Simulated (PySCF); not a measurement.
PySCF input for CH₈Cl₂Si₃, SMILES [SiH3][Si](C[SiH3])(Cl)Cl, ωB97X/def2-TZVP. Geometry: B3LYP-D3(BJ)/def2-SVP. This is a generated structure with no PubChem entry under its InChIKey; it may be hypothetical. Other conformers were not sampled.

```python
import numpy as np
from pyscf import gto, scf, dft, lo
from pyscf.data import radii

mol = gto.M(
    atom='''
    Si    2.05223558    0.48378510   -1.85941356
    C     1.20017249   -0.83362416   -0.79610712
    Si   -0.20941469   -0.23340439    0.27041038
    Si   -2.10330497    0.52273009   -0.87881790
    Cl   -0.81449024   -1.78019622    1.53408563
    Cl    0.48424592    1.34348480    1.44993443
    H     1.02522624    1.26250209   -2.61126078
    H     2.96424553   -0.17438763   -2.83879096
    H     2.83673047    1.41342111   -1.00323799
    H     0.80157250   -1.62746994   -1.45244651
    H     1.95224631   -1.30641763   -0.14075268
    H    -1.76471480    1.72688977   -1.68946962
    H    -3.15751557    0.86525106    0.11608064
    H    -2.59789512   -0.55750118   -1.78232493
    ''',
    basis='def2-TZVP',
    charge=0,
    spin=0,
    max_memory=1600,
    verbose=4,
)
mf = dft.RKS(mol, xc='wb97x').density_fit(auxbasis='def2-universal-jkfit')
mf.grids.level = 3
mf.conv_tol = 1e-10
mf.max_cycle = 100
mf.kernel()
mf.analyze()

dm = mf.make_rdm1()
dma, dmb = (dm[0], dm[1]) if dm.ndim == 3 else (dm / 2, dm / 2)
S, Zs, sl = mol.intor('int1e_ovlp'), mol.atom_charges(), mol.aoslice_by_atom()[:, 2:]
def atom_sum(d, blocks=sl):
    return np.array([d[p0:p1].sum() for p0, p1 in blocks])
pop = {'Mulliken': (atom_sum(np.diag(dma @ S)), atom_sum(np.diag(dmb @ S)))}
for name, c in (('lowdin', lo.orth_ao(mol, 'lowdin', pre_orth_ao=None)), ('meta_lowdin', lo.orth_ao(mol, 'meta_lowdin'))):
    c = S @ c
    pop[name] = (atom_sum(np.diag(c.T @ dma @ c)), atom_sum(np.diag(c.T @ dmb @ c)))
orbo = mf.mo_coeff[:, mf.mo_occ > 0]
c = S @ lo.vec_lowdin(lo.iao.iao(mol, orbo), S)
ref = lo.iao.reference_mol(mol).aoslice_by_atom()[:, 2:]
pop['IAO'] = (atom_sum(np.diag(c.T @ dma @ c), ref), atom_sum(np.diag(c.T @ dmb @ c), ref))
for name, (a, b) in pop.items():
    print(name, 'charges', (Zs - a - b).round(4), 'spin', (a - b).round(4))
PS, RS = (dma + dmb) @ S, (dma - dmb) @ S
mayer = np.array([[(PS[a:b, c:d] * PS[c:d, a:b].T + RS[a:b, c:d] * RS[c:d, a:b].T).sum() for c, d in sl] for a, b in sl])
c = S @ lo.orth_ao(mol, 'lowdin', pre_orth_ao=None)
wa, wb = c.T @ dma @ c, c.T @ dmb @ c
wiberg = np.array([[2 * (wa[a:b, e:f]**2 + wb[a:b, e:f]**2).sum() for e, f in sl] for a, b in sl])
for i in range(mol.natm):
    for j in range(i):
        if max(mayer[i, j], wiberg[i, j]) > 0.1:
            print(f'bond order {mol.atom_symbol(j)}{j + 1}-{mol.atom_symbol(i)}{i + 1}: Mayer {mayer[i, j]:.3f}, Wiberg (Lowdin) {wiberg[i, j]:.3f}')
# multipoles about the centre of nuclear charge
Zn = np.array([gto.charge(mol.atom_pure_symbol(i)) for i in range(mol.natm)])
O = Zn @ mol.atom_coords() / Zn.sum()
R = mol.atom_coords() - O
with mol.with_common_orig(O):
    r, rr = mol.intor('int1e_r'), mol.intor('int1e_rr').reshape(3, 3, mol.nao, mol.nao)
dip = (Zs @ R - np.einsum('xij,ij->x', r, dma + dmb)) * 2.541746473
q2 = np.einsum('a,ax,ay->xy', Zs, R, R) - np.einsum('xyij,ij->xy', rr, dma + dmb)
quad = (1.5 * q2 - 0.5 * np.trace(q2) * np.eye(3)) * 1.3450342
print('dipole / D', dip.round(4), 'traceless quadrupole (Buckingham) / D A', quad.round(4))
# charges fitted to the electrostatic potential on shells of 1.4 to 2.0 van der Waals radii
rv = radii.VDW[Zn]
leb = dft.LebedevGrid.MakeAngularGrid(50)[:, :3]
pts = np.vstack([p for s in (1.4, 1.6, 1.8, 2.0) for i in range(mol.natm) for p in [mol.atom_coord(i) + s * rv[i] * leb]
                 for p in [p[(np.linalg.norm(p[:, None] - mol.atom_coords(), axis=2) >= s * rv - 1e-6).all(1)]]])
A = 1 / np.linalg.norm(pts[:, None] - mol.atom_coords(), axis=2)
V = A @ Zs - np.hstack([np.einsum('gij,ij->g', mol.intor('int1e_grids', grids=p), dma + dmb) for p in np.array_split(pts, 40)])
n = mol.natm
esp = np.linalg.solve(np.block([[A.T @ A, np.ones((n, 1))], [np.ones((1, n)), np.zeros((1, 1))]]), np.r_[A.T @ V, mol.charge])[:n]
print('ESP charges', esp.round(4))
```

It prints:

```
PySCF version 2.14.0

[INPUT] verbose = 4
[INPUT] num. atoms = 14
[INPUT] num. electrons = 90
[INPUT] charge = 0
[INPUT] spin (= nelec alpha-beta = 2S) = 0
[INPUT] symmetry False subgroup None
[INPUT] Mole.unit = angstrom
[INPUT] Symbol           X                Y                Z      unit          X                Y                Z       unit  Magmom
[INPUT]  1 Si     2.052235580000   0.483785100000  -1.859413560000 AA    3.878163189288   0.914221342145  -3.513782380703 Bohr   0.0
[INPUT]  2 C      1.200172490000  -0.833624160000  -0.796107120000 AA    2.267997308337  -1.575321353221  -1.504424422616 Bohr   0.0
[INPUT]  3 Si    -0.209414690000  -0.233404390000   0.270410380000 AA   -0.395736410561  -0.441070373371   0.511001559440 Bohr   0.0
[INPUT]  4 Si    -2.103304970000   0.522730090000  -0.878817900000 AA   -3.974670349737   0.987816707169  -1.660725144365 Bohr   0.0
[INPUT]  5 Cl    -0.814490240000  -1.780196220000   1.534085630000 AA   -1.539163484731  -3.364083303786   2.899001692331 Bohr   0.0
[INPUT]  6 Cl     0.484245920000   1.343484800000   1.449934430000 AA    0.915092165738   2.538818324516   2.739978971277 Bohr   0.0
[INPUT]  7 H      1.025226240000   1.262502090000  -2.611260780000 AA    1.937396809318   2.385783181791  -4.934567714018 Bohr   0.0
[INPUT]  8 H      2.964245530000  -0.174387630000  -2.838790960000 AA    5.601612217666  -0.329544860212  -5.364537439291 Bohr   0.0
[INPUT]  9 H      2.836730470000   1.413421110000  -1.003237990000 AA    5.360643677509   2.670978796579  -1.895845038859 Bohr   0.0
[INPUT] 10 H      0.801572500000  -1.627469940000  -1.452446510000 AA    1.514752493983  -3.075472462562  -2.744726114480 Bohr   0.0
[INPUT] 11 H      1.952246310000  -1.306417630000  -0.140752680000 AA    3.689210853593  -2.468771525003  -0.265984016499 Bohr   0.0
[INPUT] 12 H     -1.764714800000   1.726889770000  -1.689469620000 AA   -3.334827659967   3.263348712613  -3.192634877573 Bohr   0.0
[...]
pop of  0 Si 3pz          0.78685
pop of  0 Si 4px          0.00811
pop of  0 Si 4py          0.00880
pop of  0 Si 4pz          0.00871
pop of  0 Si 5px          0.00065
pop of  0 Si 5py          0.00075
pop of  0 Si 5pz          0.00068
pop of  0 Si 6px          0.00006
pop of  0 Si 6py          0.00007
pop of  0 Si 6pz          0.00006
pop of  0 Si 3dxy         0.00905
pop of  0 Si 3dyz         0.00921
pop of  0 Si 3dz^2        0.00092
pop of  0 Si 3dxz         0.00989
pop of  0 Si 3dx2-y2      0.00192
pop of  0 Si 4dxy         0.00206
pop of  0 Si 4dyz         0.00200
pop of  0 Si 4dz^2        0.00040
pop of  0 Si 4dxz         0.00267
pop of  0 Si 4dx2-y2      0.00052
pop of  0 Si 4f-3         0.00013
pop of  0 Si 4f-2         0.00154
pop of  0 Si 4f-1         0.00009
pop of  0 Si 4f+0         0.00012
pop of  0 Si 4f+1         0.00010
pop of  0 Si 4f+2         0.00017
pop of  0 Si 4f+3         0.00009
pop of  1 C 1s            1.99991
pop of  1 C 2s            1.09768
pop of  1 C 3s            0.00095
pop of  1 C 4s            0.00338
pop of  1 C 5s            0.00028
pop of  1 C 2px           1.19347
pop of  1 C 2py           1.19995
pop of  1 C 2pz           1.18715
pop of  1 C 3px           0.00169
pop of  1 C 3py           0.00204
pop of  1 C 3pz           0.00151
pop of  1 C 4px           0.00112
pop of  1 C 4py           0.00089
pop of  1 C 4pz           0.00118
pop of  1 C 3dxy          0.00115
pop of  1 C 3dyz          0.00127
pop of  1 C 3dz^2         0.00038
pop of  1 C 3dxz          0.00128
pop of  1 C 3dx2-y2       0.00075
pop of  1 C 4dxy          0.00037
pop of  1 C 4dyz          0.00040
pop of  1 C 4dz^2         0.00039
pop of  1 C 4dxz          0.00031
pop of  1 C 4dx2-y2       0.00042
pop of  1 C 4f-3          0.00006
pop of  1 C 4f-2          0.00132
pop of  1 C 4f-1          0.00005
pop of  1 C 4f+0          0.00010
pop of  1 C 4f+1          0.00007
pop of  1 C 4f+2          0.00058
pop of  1 C 4f+3          0.00004
pop of  2 Si 1s           1.99999
pop of  2 Si 2s           1.99972
pop of  2 Si 3s           1.03440
pop of  2 Si 4s           0.00473
pop of  2 Si 5s           0.00023
pop of  2 Si 2px          1.99988
pop of  2 Si 2py          1.99986
pop of  2 Si 2pz          1.99987
pop of  2 Si 3px          0.81424
pop of  2 Si 3py          0.59766
pop of  2 Si 3pz          0.65126
pop of  2 Si 4px          0.00840
pop of  2 Si 4py          0.01023
pop of  2 Si 4pz          0.00958
pop of  2 Si 5px          0.00071
pop of  2 Si 5py          0.00068
pop of  2 Si 5pz          0.00074
pop of  2 Si 6px          0.00007
pop of  2 Si 6py          0.00003
pop of  2 Si 6pz          0.00005
pop of  2 Si 3dxy         0.01115
pop of  2 Si 3dyz         0.01210
pop of  2 Si 3dz^2        0.00848
pop of  2 Si 3dxz         0.01455
pop of  2 Si 3dx2-y2      0.01131
pop of  2 Si 4dxy         0.00232
pop of  2 Si 4dyz         0.00399
pop of  2 Si 4dz^2        0.00101
pop of  2 Si 4dxz         0.00245
pop of  2 Si 4dx2-y2      0.00212
pop of  2 Si 4f-3         0.00039
pop of  2 Si 4f-2         0.00205
pop of  2 Si 4f-1         0.00099
pop of  2 Si 4f+0         0.00016
pop of  2 Si 4f+1         0.00039
pop of  2 Si 4f+2         0.00212
pop of  2 Si 4f+3         0.00046
pop of  3 Si 1s           1.99999
pop of  3 Si 2s           1.99969
pop of  3 Si 3s           1.10339
pop of  3 Si 4s           0.00265
pop of  3 Si 5s           0.00020
pop of  3 Si 2px          1.99986
pop of  3 Si 2py          1.99986
pop of  3 Si 2pz          1.99986
pop of  3 Si 3px          0.87804
pop of  3 Si 3py          0.85443
pop of  3 Si 3pz          0.85482
pop of  3 Si 4px          0.00837
pop of  3 Si 4py          0.00930
pop of  3 Si 4pz          0.00960
pop of  3 Si 5px          0.00036
pop of  3 Si 5py          0.00041
pop of  3 Si 5pz          0.00035
pop of  3 Si 6px          0.00003
pop of  3 Si 6py          0.00004
pop of  3 Si 6pz          0.00004
pop of  3 Si 3dxy         0.00564
pop of  3 Si 3dyz         0.00974
pop of  3 Si 3dz^2        0.00181
pop of  3 Si 3dxz         0.01028
pop of  3 Si 3dx2-y2      0.00709
pop of  3 Si 4dxy         0.00100
pop of  3 Si 4dyz         0.00214
pop of  3 Si 4dz^2        0.00036
pop of  3 Si 4dxz         0.00188
pop of  3 Si 4dx2-y2      0.00136
pop of  3 Si 4f-3         0.00027
pop of  3 Si 4f-2         0.00117
pop of  3 Si 4f-1         0.00009
pop of  3 Si 4f+0         0.00009
pop of  3 Si 4f+1         0.00024
pop of  3 Si 4f+2         0.00153
pop of  3 Si 4f+3         0.00019
pop of  4 Cl 1s           1.99999
pop of  4 Cl 2s           1.99974
pop of  4 Cl 3s           1.85725
pop of  4 Cl 4s           0.00133
pop of  4 Cl 5s           0.00018
pop of  4 Cl 2px          1.99993
pop of  4 Cl 2py          1.99992
pop of  4 Cl 2pz          1.99992
pop of  4 Cl 3px          1.90762
pop of  4 Cl 3py          1.71710
pop of  4 Cl 3pz          1.79515
pop of  4 Cl 4px          0.00270
pop of  4 Cl 4py          0.00194
pop of  4 Cl 4pz          0.00177
pop of  4 Cl 5px          0.00016
pop of  4 Cl 5py          0.00035
pop of  4 Cl 5pz          0.00027
pop of  4 Cl 6px          0.00020
pop of  4 Cl 6py          0.00013
pop of  4 Cl 6pz          0.00011
pop of  4 Cl 3dxy         0.00321
pop of  4 Cl 3dyz         0.00808
pop of  4 Cl 3dz^2        0.00271
pop of  4 Cl 3dxz         0.00236
pop of  4 Cl 3dx2-y2      0.00331
pop of  4 Cl 4dxy         0.00031
pop of  4 Cl 4dyz         0.00043
pop of  4 Cl 4dz^2        0.00039
pop of  4 Cl 4dxz         0.00019
pop of  4 Cl 4dx2-y2      0.00030
pop of  4 Cl 4f-3         0.00014
pop of  4 Cl 4f-2         0.00034
pop of  4 Cl 4f-1         0.00034
pop of  4 Cl 4f+0         0.00019
pop of  4 Cl 4f+1         0.00007
pop of  4 Cl 4f+2         0.00036
pop of  4 Cl 4f+3         0.00019
pop of  5 Cl 1s           1.99999
pop of  5 Cl 2s           1.99974
pop of  5 Cl 3s           1.85795
pop of  5 Cl 4s           0.00132
pop of  5 Cl 5s           0.00018
pop of  5 Cl 2px          1.99993
pop of  5 Cl 2py          1.99992
pop of  5 Cl 2pz          1.99993
pop of  5 Cl 3px          1.89539
pop of  5 Cl 3py          1.71127
pop of  5 Cl 3pz          1.81483
pop of  5 Cl 4px          0.00251
pop of  5 Cl 4py          0.00229
pop of  5 Cl 4pz          0.00159
pop of  5 Cl 5px          0.00016
pop of  5 Cl 5py          0.00037
pop of  5 Cl 5pz          0.00025
pop of  5 Cl 6px          0.00018
pop of  5 Cl 6py          0.00017
pop of  5 Cl 6pz          0.00010
pop of  5 Cl 3dxy         0.00368
pop of  5 Cl 3dyz         0.00733
pop of  5 Cl 3dz^2        0.00266
pop of  5 Cl 3dxz         0.00248
pop of  5 Cl 3dx2-y2      0.00350
pop of  5 Cl 4dxy         0.00031
pop of  5 Cl 4dyz         0.00038
pop of  5 Cl 4dz^2        0.00037
pop of  5 Cl 4dxz         0.00021
pop of  5 Cl 4dx2-y2      0.00032
pop of  5 Cl 4f-3         0.00015
pop of  5 Cl 4f-2         0.00037
pop of  5 Cl 4f-1         0.00029
pop of  5 Cl 4f+0         0.00020
pop of  5 Cl 4f+1         0.00007
pop of  5 Cl 4f+2         0.00032
pop of  5 Cl 4f+3         0.00023
pop of  6 H 1s            1.09814
pop of  6 H 2s            0.00219
pop of  6 H 3s            0.00060
pop of  6 H 2px           0.00197
pop of  6 H 2py           0.00120
pop of  6 H 2pz           0.00112
pop of  7 H 1s            1.08946
pop of  7 H 2s            0.00278
pop of  7 H 3s            0.00052
pop of  7 H 2px           0.00157
pop of  7 H 2py           0.00087
pop of  7 H 2pz           0.00177
pop of  8 H 1s            1.08519
pop of  8 H 2s            0.00276
pop of  8 H 3s            0.00050
pop of  8 H 2px           0.00119
pop of  8 H 2py           0.00169
pop of  8 H 2pz           0.00152
pop of  9 H 1s            0.85075
pop of  9 H 2s            0.00355
pop of  9 H 3s            0.00215
pop of  9 H 2px           0.00012
pop of  9 H 2py           0.00048
pop of  9 H 2pz           0.00029
pop of  10 H 1s           0.84671
pop of  10 H 2s           0.00430
pop of  10 H 3s           0.00228
pop of  10 H 2px          0.00035
pop of  10 H 2py          0.00019
pop of  10 H 2pz          0.00026
pop of  11 H 1s           1.06743
pop of  11 H 2s           0.00260
pop of  11 H 3s           0.00052
pop of  11 H 2px          0.00021
pop of  11 H 2py          0.00272
pop of  11 H 2pz          0.00124
pop of  12 H 1s           1.06062
pop of  12 H 2s           0.00324
pop of  12 H 3s           0.00040
pop of  12 H 2px          0.00204
pop of  12 H 2py          0.00026
pop of  12 H 2pz          0.00177
pop of  13 H 1s           1.07109
pop of  13 H 2s           0.00269
pop of  13 H 3s           0.00054
pop of  13 H 2px          0.00052
pop of  13 H 2py          0.00208
pop of  13 H 2pz          0.00151
 [note: PySCF takes these on meta-Lowdin orbitals]
 ** Mulliken atomic charges  **
charge of    0Si =      0.52218
charge of    1C =     -0.70016
charge of    2Si =      0.79166
charge of    3Si =      0.23384
charge of    4Cl =     -0.30867
charge of    5Cl =     -0.31093
charge of    6H =     -0.10522
charge of    7H =     -0.09696
charge of    8H =     -0.09284
charge of    9H =      0.14267
charge of   10H =      0.14590
charge of   11H =     -0.07472
charge of   12H =     -0.06832
charge of   13H =     -0.07843
Dipole moment(X, Y, Z, Debye):  0.26877, -0.54441, -1.79721
Mulliken charges [ 0.224  -0.4799  0.438   0.0705 -0.2144 -0.2193 -0.0389 -0.0344 -0.02
  0.1545  0.1569 -0.0126 -0.0063 -0.0181] spin [0. 0. 0. 0. 0. 0. 0. 0. 0. 0. 0. 0. 0. 0.]
lowdin charges [ 0.2519 -0.5241 -0.4398  0.1468  0.217   0.2233 -0.0368 -0.0378 -0.034
  0.159   0.1596 -0.0292 -0.0252 -0.0307] spin [0. 0. 0. 0. 0. 0. 0. 0. 0. 0. 0. 0. 0. 0.]
meta_lowdin charges [ 0.5222 -0.7002  0.7917  0.2338 -0.3087 -0.3109 -0.1052 -0.097  -0.0928
  0.1427  0.1459 -0.0747 -0.0683 -0.0784] spin [0. 0. 0. 0. 0. 0. 0. 0. 0. 0. 0. 0. 0. 0.]
IAO charges [ 0.6689 -0.8603  0.8791  0.3302 -0.328  -0.3311 -0.1372 -0.1274 -0.1241
  0.1702  0.174  -0.1065 -0.0976 -0.1102] spin [0. 0. 0. 0. 0. 0. 0. 0. 0. 0. 0. 0. 0. 0.]
bond order Si1-C2: Mayer 0.930, Wiberg (Lowdin) 1.179
bond order Si1-Si3: Mayer 0.055, Wiberg (Lowdin) 0.183
bond order C2-Si3: Mayer 0.990, Wiberg (Lowdin) 1.199
bond order Si3-Si4: Mayer 0.936, Wiberg (Lowdin) 1.078
bond order Si3-Cl5: Mayer 1.165, Wiberg (Lowdin) 1.748
bond order Si3-Cl6: Mayer 1.148, Wiberg (Lowdin) 1.737
bond order Si1-H7: Mayer 0.963, Wiberg (Lowdin) 0.949
bond order Si1-H8: Mayer 0.968, Wiberg (Lowdin) 0.953
bond order Si1-H9: Mayer 0.967, Wiberg (Lowdin) 0.957
bond order C2-H10: Mayer 0.920, Wiberg (Lowdin) 0.829
bond order C2-H11: Mayer 0.921, Wiberg (Lowdin) 0.830
bond order Si4-H12: Mayer 0.951, Wiberg (Lowdin) 0.957
bond order Si4-H13: Mayer 0.960, Wiberg (Lowdin) 0.957
bond order Si4-H14: Mayer 0.950, Wiberg (Lowdin) 0.957
dipole / D [ 0.2688 -0.5444 -1.7972] traceless quadrupole (Buckingham) / D A [[ 3.1208 -3.3476  1.1263]
 [-3.3476 -0.9601  1.8534]
 [ 1.1263  1.8534 -2.1607]]
ESP charges [ 0.3237 -0.3992  0.158   0.1187 -0.1318 -0.1126 -0.0718 -0.0856 -0.0679
  0.165   0.169  -0.0246 -0.0216 -0.0193]
```

Self-consistency was reached.

Cost: very roughly 30 core-seconds.
